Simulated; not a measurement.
`[F][Ti]([Cl])([Cl])[Cl]` + CH₃SH → `C[S][Ti]([Cl])([Cl])[Cl]` + H–F at 600 K and 1 bar (ligand exchange at a Ti–F bond).

Computed with an electronic-structure code on PBE0-D4/def2-TZVP structures; ΔE is electronic, products minus reactants. CCSD(T)/CBS adds triple-zeta CCSD(T) − MP2 to the extrapolated MP2 energy (def2 sets, frozen cores). This one scheme is used for every species. For Ti outer-core shells are correlated without core-valence functions, which leaves a few kJ/mol of doubt a bond. Scalar relativity is left out up to krypton. One conformer a species, not always the lowest.

```csv
species,CCSD(T)/CBS energy (Eh),H − E (kJ/mol),S (J/(mol·K))
`[F][Ti]([Cl])([Cl])[Cl]`,-2328.31134,68.2,421.7
CH₃SH,-438.22835,152.3,296.8
`C[S][Ti]([Cl])([Cl])[Cl]`,-2666.12638,185.9,535.6
H–F,-100.39570,42.3,194.0
```

H − E and S are ideal-gas, rigid-rotor, harmonic terms from PBE0-D4/def2-TZVP, for one conformer and one mirror image of each species. 1 Eh = 2625.50 kJ/mol, R = 8.31446 J/(mol·K).

Question: By hand: ΔE, ΔH, ΔS and ΔG.

Answer: ΔE = (-2666.12638) + (-100.39570) − (-2328.31134) − (-438.22835) = 0.01761 Eh = 46.2 kJ/mol. Δ(H − E) = 185.9 + 42.3 − 68.2 − 152.3 = 7.7, so ΔH = 53.9 kJ/mol. ΔS = 535.6 + 194.0 − 421.7 − 296.8 = 11.1 J/(mol·K). ΔG = 53.9 − 600 × (11.1)/1000 = 47.2 kJ/mol.

Question: By hand: the equilibrium constant, and the temperature at which ΔG would vanish if ΔH and ΔS stayed fixed.

Answer: log₁₀ K = −ΔG/(RT ln 10) = -4.1. ΔG = 0 at ΔH/ΔS = 4856 K, far beyond where these terms or the molecules hold.

The number of gas molecules stays the same, so ΔS is small and ΔH decides. A doubt of 5 kJ/mol in ΔE shifts log₁₀ K by 0.4 here. Other conformers and mirror images would add mixing entropy, several J/(mol·K) or more a flexible species. Modes under 60 cm⁻¹, often nearly free rotors, make the harmonic entropy too high. These are equilibria of isolated gas molecules and say nothing of rates. Largest T1 diagnostic: 0.026 (customary marks: 0.02 for closed shells, 0.045 for open ones).

Wall-clock times of runs on species here (2 to 9 atoms): PBE0-D4/def2-TZVP relaxation (4 runs), 0.76 to 28 s each; PBE0-D4/def2-TZVP vibrational analysis (4 runs), 1.2 s to 2.2 min each. They ran on 2 to 8 threads of various Arm Neoverse and Intel Xeon processors (where recorded). Some hosts were shared, so the times are rough. The program was a development build.
